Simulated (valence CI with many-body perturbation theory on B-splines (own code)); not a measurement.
## Rf XCVIII: calculated level list

Computed by configuration interaction combined with many-body perturbation theory (CI+MBPT): five valence electrons over a frozen Dirac-Fock core [He], radial functions for each j: 11 s, 11 p, 10 d, 8 f, 5 g, 2 h, with the one-electron correlation potential Σ1, the two-electron term Σ2, the three-electron term Σ3, Breit, model QED; selected CI, second order for the rest, scaled by the run's own slope (own B-spline code, finite nucleus).

No measured spectrum was set against this ion. As an estimate, large intervals hold to a few tenths of a per cent, small ones and those within an open d or f shell to about a per cent. Among the levels kept, up to 6800 cm⁻¹ of a level comes from second order outside the variational space, and about a tenth of that is noise between levels of different J, which matters for small intervals.

Levels 91 to 107 of 107, with energies above the lowest level, (2s^2 2p1/2^2 2p3/2) J=3/2. "Leading %" is the weight of the configuration and term that name the level; weights of strongly mixed levels are sums over their largest components and can fall short. In the jj column 3d3/2^4 stands for four electrons in 3d with j = 3/2.

```csv
No.,Configuration,Term,J,E (eV),Leading %,Second component,g,Leading jj
91,2s²2p²5d,²D,3/2,29166,44,31 % 2s²2p²5d ⁴F,0.788,2s^2 2p1/2^2 5d3/2 (100 %)
92,2s²2p²5d,²D,5/2,29273,38,17 % 2s²2p²5d ⁴D,1.190,2s^2 2p1/2^2 5d5/2 (100 %)
93,2s²2p²5f,²F°,5/2,29284,43,29 % 2s²2p²5f ⁴G°,0.846,2s^2 2p1/2^2 5f5/2 (100 %)
94,2s²2p²5f,²F°,7/2,29331,38,17 % 2s²2p²5f ²G°,1.133,2s^2 2p1/2^2 5f7/2 (100 %)
95,2s²2p²5g,²G,7/2,29332,42,27 % 2s²2p²5g ⁴H,0.878,2s^2 2p1/2^2 5g7/2 (100 %)
96,2s²2p²5g,²G,9/2,29360,39,17 % 2s²2p²5g ⁴F,1.101,2s^2 2p1/2^2 5g9/2 (100 %)
97,2s²2p²6s,⁴P,1/2,30556,45,33 % 2s²2p²6s ²S,1.992,2s^2 2p1/2^2 6s (100 %)
98,2s²2p²6p,²P°,1/2,30576,48,37 % 2s²2p²6p ⁴D°,0.655,2s^2 2p1/2^2 6p1/2 (100 %)
99,2s²2p²6p,²P°,3/2,30835,37,19 % 2s²2p²6p ⁴D°,1.326,2s^2 2p1/2^2 6p3/2 (100 %)
100,2s²2p²6d,²D,3/2,30848,44,31 % 2s²2p²6d ⁴F,0.791,2s^2 2p1/2^2 6d3/2 (100 %)
101,2s²2p²6d,²D,5/2,30910,38,17 % 2s²2p²6d ⁴D,1.193,2s^2 2p1/2^2 6d5/2 (100 %)
102,2s²2p²6f,²F°,5/2,30916,43,29 % 2s²2p²6f ⁴G°,0.849,2s^2 2p1/2^2 6f5/2 (100 %)
103,2s²2p²6f,²F°,7/2,30944,38,17 % 2s²2p²6f ²G°,1.136,2s^2 2p1/2^2 6f7/2 (100 %)
104,2s²2p²6g,²G,7/2,30944,42,27 % 2s²2p²6g ⁴H,0.881,2s^2 2p1/2^2 6g7/2 (100 %)
105,2s²2p²6g,²G,9/2,30960,39,17 % 2s²2p²6g ⁴F,1.104,2s^2 2p1/2^2 6g9/2 (100 %)
106,2s²2p²6h,²H°,9/2,30960,42,26 % 2s²2p²6h ⁴I°,0.902,2s^2 2p1/2^2 6h9/2 (100 %)
107,2s²2p²6h,²H°,11/2,30971,39,18 % 2s²2p²6h ⁴G°,1.084,2s^2 2p1/2^2 6h11/2 (100 %)
```

Timing: the calculation behind this took 76 s (wall time) on one thread of Intel Xeon 6975P-C (Granite Rapids). The host was shared with other jobs.
